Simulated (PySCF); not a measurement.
Order these species by their calculated properties.

Species are written as SMILES; each is one conformer at its optimised geometry, gas phase, non-relativistic unless stated; the electronic structure was computed with PySCF and density fitting.

The conformers computed, where there is a choice (atom-mapped SMILES and torsion angles):
- `[O:1]=[CH:2]/[C:3](=[CH:4]\[O:5][SiH3:6])[CH:7]([F:8])[F:9]`: O1–C2–C3–C4 0°, C3–C4–O5–Si6 -1°, C2–C3–C7–F8 -124°
- `[O:1]=[CH:2][O:3][C@@:4]1([F:5])[SiH2:6][CH2:7][C@@H:8]1[F:9]`: O1–C2–O3–C4 -5°, C2–O3–C4–F5 -98°
- `[CH2:1]=[C:2]1[O:3][SiH2:4][C@@H:5]([CH:6]([F:7])[F:8])[O:9]1`: Si4–C5–C6–F7 37°
- `[O:1]=[C:2]1[CH2:3][CH:4]([O:5][SiH:6]([F:7])[F:8])[CH2:9]1`: C3–C4–O5–Si6 151°, C4–O5–Si6–F7 -65°
- `[CH3:1][CH2:2][S:3][C@@:4]([CH3:5])([F:6])[SiH2:7][CH3:8]`: C1–C2–S3–C4 -157°, C2–S3–C4–C5 -64°, S3–C4–Si7–C8 63°
- `[CH2:1]=[C:2]1[SiH2:3][C@@H:4]1[C:5]1([Cl:6])[CH2:7][CH2:8]1`: Si3–C4–C5–Cl6 82°
- `[CH3:1][S:2][CH2:3][Si:4]([CH3:5])([CH3:6])[CH2:7][F:8]`: C1–S2–C3–Si4 178°, S2–C3–Si4–C5 -65°, C3–Si4–C7–F8 54°
- `[F:1][CH:2]([F:3])[C:4]1=[CH:5][O:6][SiH2:7][CH2:8][O:9]1`: F1–C2–C4–C5 -67°

The conformers of `O=C[C@@]1(F)CO[SiH2][C@H]1F` and `O=C[C@@H]1OC[C@@H](F)[Si@H]1F` aren't listed.

Problem. Rank by dipole moment, lowest first (CAM-B3LYP/def2-SVPD at GFN2-xTB geometries).
A. `[SiH2]1[C@H](OC(O1)=C)C(F)F`
B. `O=C1CC(O[SiH](F)F)C1`
C. `O=C/C(=C\O[SiH3])C(F)F`
D. `O=CO[C@@]1(F)[SiH2]C[C@@H]1F`

Solution. C (0.79 D), A (1.85 D), D (2.63 D), B (3.34 D).

Problem. Rank by smallest rotational constant, lowest first (GFN2-xTB).
A. `F[C@H]1C[SiH2][C@]1(F)OC=O`
B. `CCS[C@@](C)(F)[SiH2]C`
C. `CSC[Si](C)(C)CF`
D. `C=C1[SiH2][C@@H]1C1(Cl)CC1`
E. `C=C1O[SiH2][C@@H](C(F)F)O1`

Solution. C (0.662 GHz), B (0.728 GHz), D (0.844 GHz), E (0.896 GHz), A (0.970 GHz).

Problem. Rank by HOMO energy, highest first (CAM-B3LYP/def2-SVPD at GFN2-xTB geometries).
A. `O=C[C@@H]1OC[C@@H](F)[Si@H]1F`
B. `O=C1CC(O[SiH](F)F)C1`
C. `C=C1O[SiH2][C@@H](C(F)F)O1`
D. `O=C/C(=C\O[SiH3])C(F)F`
E. `[SiH2]1OC[C@]([C@@H]1F)(F)C=O`

Solution. C (-7.82 eV), B (-9.04 eV), D (-9.14 eV), A (-9.33 eV), E (-9.55 eV).

Problem. By how much do the two ends of that ranking differ?

Solution. By 1.73 eV, between `C=C1O[SiH2][C@@H](C(F)F)O1` and `O=C[C@@]1(F)CO[SiH2][C@H]1F`.

Problem. Rank by static isotropic polarisability, highest first (CAM-B3LYP/def2-SVPD at GFN2-xTB geometries).
A. `C=C1O[SiH2][C@@H](C(F)F)O1`
B. `O=C/C(=C\O[SiH3])C(F)F`
C. `FC(F)C1=CO[SiH2]CO1`
D. `O=C[C@@H]1OC[C@@H](F)[Si@H]1F`
E. `O=C[C@@]1(F)CO[SiH2][C@H]1F`
F. `O=C1CC(O[SiH](F)F)C1`

Solution. B (82.4 au), A (79.4 au), C (77.3 au), D (75.8 au), E (73.5 au), F (71.6 au).

Problem. Rank by lowest triplet excitation (Tamm–Dancoff), lowest first (TDA CAM-B3LYP/def2-SVPD at GFN2-xTB geometries).
A. `O=C[C@@H]1OC[C@@H](F)[Si@H]1F`
B. `O=CO[C@@]1(F)[SiH2]C[C@@H]1F`
C. `C=C1O[SiH2][C@@H](C(F)F)O1`
D. `O1[SiH2]COC(C(F)F)=C1`
E. `FC(F)/C(=C/O[SiH3])C=O`

Solution. E (3.11 eV), A (3.74 eV), D (3.88 eV), C (4.43 eV), B (5.27 eV).

Problem. By how much do the two ends of that ranking differ?

Solution. By 2.16 eV, between `O=CO[C@@]1(F)[SiH2]C[C@@H]1F` and `O=C/C(=C\O[SiH3])C(F)F`.

Problem. Rank by electronic spatial extent ⟨r²⟩ about the centre of nuclear charge, highest first (CAM-B3LYP/def2-SVPD at GFN2-xTB geometries).
A. `FC(F)C1=CO[SiH2]CO1`
B. `O([C@]1([SiH2]C[C@@H]1F)F)C=O`
C. `C(=C(\C(F)F)C=O)/O[SiH3]`
D. `C1(O[SiH](F)F)CC(=O)C1`
E. `C([C@H]1OC(=C)O[SiH2]1)(F)F`

Solution. D (1700 bohr²), C (1628 bohr²), A (1489 bohr²), E (1320 bohr²), B (1229 bohr²).

Cost: 10 timed runs behind this (inputs of 15 to 21 atoms) took 95 s to 2.3 min of wall time each (median 2.2 min), on one thread of Arm Neoverse N1. For example: TDDFT B3LYP/def2-SVPD (17 atoms), 1.7 min; TDDFT CAM-B3LYP/def2-SVPD (7 runs, 15 atoms), 2.1 to 2.3 min each. Each time covers all that its run computed. The hosts were shared with other jobs, which can slow a run.
